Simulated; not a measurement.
Results of a calculation; reference values are marked as such.
Th3+, 87 electrons, occupied as [Xe] 4f14 5d10 5f1 6s1.75 6p6 6d0.25 (fractional occupations, a model configuration).

Level of theory: scalar-relativistic Kohn-Sham, PBEsol, spin-polarised, spherical densities, finite nucleus; open shells are filled with parallel spins first (spin-orbit coupling, left out, can overturn this in heavy ions); Fermi nuclear charge, rms radius 5.7848 fm (a radial shooting solver on a logarithmic mesh with Libxc functionals).

Energy parts (hartree):
total: -26425.2128
kinetic: 30763.9890
electron-nucleus: -66553.8018
Hartree: 9810.9348
exchange-correlation: -446.3349

Orbitals (lengths in bohr, moments of r in powers of bohr; r(90%) holds 90 % of the orbital's charge):
1s up: occ. 1; eigenvalue (hartree) -4038.524; <1/r> 117.9; r(90%) 0.0261; <r^4> 2.204e-07; <r^2> 0.0002787
1s down: occ. 1; eigenvalue (hartree) -4038.524; <1/r> 117.9; r(90%) 0.0261; <r^4> 2.204e-07; <r^2> 0.0002787
2s up: occ. 1; eigenvalue (hartree) -749.5678; <1/r> 27.77; r(90%) 0.0925; <r^4> 0.00003050; <r^2> 0.004176
2s down: occ. 1; eigenvalue (hartree) -749.5673; <1/r> 27.77; r(90%) 0.0925; <r^4> 0.00003050; <r^2> 0.004176
2p up: occ. 3; eigenvalue (hartree) -627.9529; <1/r> 23.48; r(90%) 0.0897; <r^4> 0.00002715; <r^2> 0.003690
2p down: occ. 3; eigenvalue (hartree) -627.9524; <1/r> 23.48; r(90%) 0.0897; <r^4> 0.00002715; <r^2> 0.003690
3s up: occ. 1; eigenvalue (hartree) -188.3889; <1/r> 10.26; r(90%) 0.224; <r^4> 0.001078; <r^2> 0.02675
3s down: occ. 1; eigenvalue (hartree) -188.3859; <1/r> 10.26; r(90%) 0.224; <r^4> 0.001078; <r^2> 0.02675
3p up: occ. 3; eigenvalue (hartree) -154.4123; <1/r> 9.043; r(90%) 0.234; <r^4> 0.001265; <r^2> 0.02844
3p down: occ. 3; eigenvalue (hartree) -154.4091; <1/r> 9.043; r(90%) 0.234; <r^4> 0.001265; <r^2> 0.02844
3d up: occ. 5; eigenvalue (hartree) -123.8055; <1/r> 8.412; r(90%) 0.220; <r^4> 0.0009745; <r^2> 0.02364
3d down: occ. 5; eigenvalue (hartree) -123.8029; <1/r> 8.413; r(90%) 0.220; <r^4> 0.0009745; <r^2> 0.02364
4s up: occ. 1; eigenvalue (hartree) -47.86688; <1/r> 4.468; r(90%) 0.475; <r^4> 0.02211; <r^2> 0.1243
4s down: occ. 1; eigenvalue (hartree) -47.86433; <1/r> 4.468; r(90%) 0.475; <r^4> 0.02211; <r^2> 0.1243
4p up: occ. 3; eigenvalue (hartree) -36.75031; <1/r> 3.953; r(90%) 0.515; <r^4> 0.03042; <r^2> 0.1443
4p down: occ. 3; eigenvalue (hartree) -36.74796; <1/r> 3.952; r(90%) 0.515; <r^4> 0.03042; <r^2> 0.1443
4d up: occ. 5; eigenvalue (hartree) -25.18543; <1/r> 3.570; r(90%) 0.549; <r^4> 0.03865; <r^2> 0.1582
4d down: occ. 5; eigenvalue (hartree) -25.18287; <1/r> 3.570; r(90%) 0.549; <r^4> 0.03864; <r^2> 0.1582
4f up: occ. 7; eigenvalue (hartree) -12.79954; <1/r> 3.221; r(90%) 0.576; <r^4> 0.04689; <r^2> 0.1610
4f down: occ. 7; eigenvalue (hartree) -12.79603; <1/r> 3.221; r(90%) 0.576; <r^4> 0.04685; <r^2> 0.1610
5s up: occ. 1; eigenvalue (hartree) -11.08964; <1/r> 1.994; r(90%) 0.986; <r^4> 0.4163; <r^2> 0.5443
5s down: occ. 1; eigenvalue (hartree) -11.07862; <1/r> 1.995; r(90%) 0.985; <r^4> 0.4153; <r^2> 0.5437
5p up: occ. 3; eigenvalue (hartree) -7.70117; <1/r> 1.723; r(90%) 1.12; <r^4> 0.6882; <r^2> 0.6930
5p down: occ. 3; eigenvalue (hartree) -7.68635; <1/r> 1.725; r(90%) 1.12; <r^4> 0.6856; <r^2> 0.6918
5d up: occ. 5; eigenvalue (hartree) -4.05004; <1/r> 1.415; r(90%) 1.36; <r^4> 1.483; <r^2> 0.9875
5d down: occ. 5; eigenvalue (hartree) -4.02939; <1/r> 1.418; r(90%) 1.36; <r^4> 1.474; <r^2> 0.9845
6s up: occ. 1; eigenvalue (hartree) -2.43759; <1/r> 0.8527; r(90%) 2.18; <r^4> 9.880; <r^2> 2.639
6s down: occ. 0.75; eigenvalue (hartree) -2.40618; <1/r> 0.8521; r(90%) 2.18; <r^4> 9.924; <r^2> 2.643
6p up: occ. 3; eigenvalue (hartree) -1.61321; <1/r> 0.6926; r(90%) 2.65; <r^4> 21.54; <r^2> 3.859
6p down: occ. 3; eigenvalue (hartree) -1.58429; <1/r> 0.6907; r(90%) 2.66; <r^4> 21.81; <r^2> 3.879
5f up: occ. 1; eigenvalue (hartree) -0.87754; <1/r> 0.8481; r(90%) 2.49; <r^4> 16.89; <r^2> 2.921
5f down: occ. 0; eigenvalue (hartree) -0.84937; <1/r> 0.8477; r(90%) 2.50; <r^4> 17.31; <r^2> 2.945
6d up: occ. 0.25; eigenvalue (hartree) -0.81265; <1/r> 0.4833; r(90%) 3.82; <r^4> 90.24; <r^2> 7.721
6d down: occ. 0; eigenvalue (hartree) -0.79075; <1/r> 0.4795; r(90%) 3.84; <r^4> 92.47; <r^2> 7.818

The highest occupied level is 6d up at -22.113 eV. The configuration is held as typed, so some empty levels lie below it. The electron density at the nucleus is 5.719e+06 e/bohr^3 (large components only).

Run on one thread of a shared host, so times are rough (Arm Neoverse N1): 0.44 s of CPU time, 0.44 s wall, 15 iterations on 2259 mesh points.
